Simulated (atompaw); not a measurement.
# PBE PAW (atompaw) dataset for americium, scalar-relativistic all-electron reference.

- Element: americium
- Generator: atompaw 4.2.0.5
- Type: PAW
- Functional: PBE
- Relativity: scalar-relativistic
- Frozen core: [Xe] 4f14 5d10 6s2
- Valence charge: 15
- Reference configuration: 5f7 6p6 6d0 7s1.75 7p0.25
- Partial waves: 7s (bound): rc 2.60 bohr; 7s channel at 0.75 Ry: rc 2.60 bohr; 6p (bound): rc 2.10 bohr; 7p (bound): rc 3.00 bohr; 6d (bound, empty): rc 3.00 bohr; 6d channel at 1.4 Ry: rc 2.40 bohr; 5f (bound): rc 3.00 bohr; 5f channel at 3.95 Ry: rc 1.45 bohr
- Local potential: bessel scheme, radius 2.00 bohr
- Core correction: smooth core density matched at 2.90 bohr
- Augmentation charge: sinc compensation charge, radius 2.55 bohr; PAW radius 3.00 bohr; waves and projectors: custom polynom2 7 10 vanderbiltortho

Poles of the logarithmic derivatives, all-electron (AE) and pseudo (PS). s: poles at -3.7, 2.3 (AE) and -3.3, 2.3 (PS) Ry. p: poles at -1.5, 4.1 (AE) and -1.5, 1.1 (PS) Ry. d: poles at 0.9 (AE) and -0.4, 0.9 (PS) Ry. f: poles at -0.1, 3.9 (AE) and -0.1, 3.9 (PS) Ry. Test radius 3.01 bohr.

- Cutoffs needed: 25 Ry and 45 Ry (the cutoffs (Ry, on a coarse ladder) from which the occupation-weighted sum of valence levels, in a spherical-Bessel basis at the reference potential, stays within 10 and 1 mRy of its value at 400 Ry)
- Ghost test: ghost states, extra bound levels that the all-electron valence spectrum of the same l lacks: s at -44.9 eV, d at -5.5 eV; a true bound ghost makes a file unfit for plane-wave use (spherical-Bessel basis up to 400 Ry, 20 bohr box)
- Lowest eigenvalue of the overlap operator: 0.30 (p channel)
- Overlap eigenvalues printed by atompaw (projector basis): 0.0111, 0.382, 0.42, 0.632, 1.3e+03, 1.76e+04, 8.89e+06, 2.47e+07
- Share of each valence orbital outside the PAW sphere: 7s 77 %, 6p 4 %, 7p 96 %, 6d 56 %, 5f 3 %

Run time: the atompaw run behind this took 14 s of wall time on one thread (processor not recorded).
